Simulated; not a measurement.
`[GeH3][CH]1BOB1`, 11 atoms. The species carries charge 0 and has multiplicity 1. Correlated methods include outer-core shells of Ge, which these sets cover unevenly. Scalar relativity is left out up to krypton. All runs use 4 threads of a server CPU on a shared host. Correlated methods freeze the cores.

Problem. How many basis functions does each run have, and how long does it take? RHF-MP2/def2-QZVPP energy; RKS ωB97M-V/def2-SVP energy; RKS PBE0-D4/def2-QZVPP energy; RKS ωB97X-V/def2-TZVPP energy; RKS r2SCAN-D4/def2-TZVPP energy and forces; RKS BLYP-D4/def2-TZVPP energy; RHF-CCSD(T)/def2-TZVPP energy; RKS PBE0-D4/def2-TZVP relaxation (7 steps); RKS ωB97M-V/def2-TZVPP energy and forces; RKS ωB97M-V/def2-QZVPP energy; RKS PBE0-D4/def2-TZVP frequencies; RKS PBE0-D4/def2-SVP energy. (An estimate is asked.)

Solution. The calculation gave: Other jobs shared the machine, so times are rough.

```
                   level                   job  functions  wall time  peak host memory (GiB)
    RKS PBE0-D4/def2-SVP                energy        118      0.7 s                     0.3
  RKS BLYP-D4/def2-TZVPP                energy        256      1.4 s                    0.35
RKS r2SCAN-D4/def2-TZVPP     energy and forces        256      2.5 s                    0.38
    RKS ωB97M-V/def2-SVP                energy        118      2.5 s                     0.4
  RKS ωB97X-V/def2-TZVPP                energy        256      4.4 s                    0.86
  RKS PBE0-D4/def2-QZVPP                energy        497      6.5 s                       2
  RKS ωB97M-V/def2-TZVPP     energy and forces        256        7 s                       1
  RKS ωB97M-V/def2-QZVPP                energy        497       12 s                     2.4
      RHF-MP2/def2-QZVPP                energy        497       16 s                     3.5
   RKS PBE0-D4/def2-TZVP  relaxation (7 steps)        208       17 s                    0.62
  RHF-CCSD(T)/def2-TZVPP                energy        256       54 s                     6.7
   RKS PBE0-D4/def2-TZVP           frequencies        208       98 s                    0.62
```

Wall times of runs on this molecule (11 atoms): PBE0-D4/def2-SVP single point, 0.7 s; r2SCAN-D4/def2-TZVPP single point, 2.5 s; wB97X-V/def2-TZVPP single point, 4.4 s; PBE0-D4/def2-QZVPP single point, 6.5 s; MP2/def2-QZVPP single point, 16 s; PBE0-D4/def2-TZVP vibrational analysis, 98 s. They ran on 4 threads of Intel Xeon 6975P-C. The machines were shared, so the times are rough. The program was a development build.
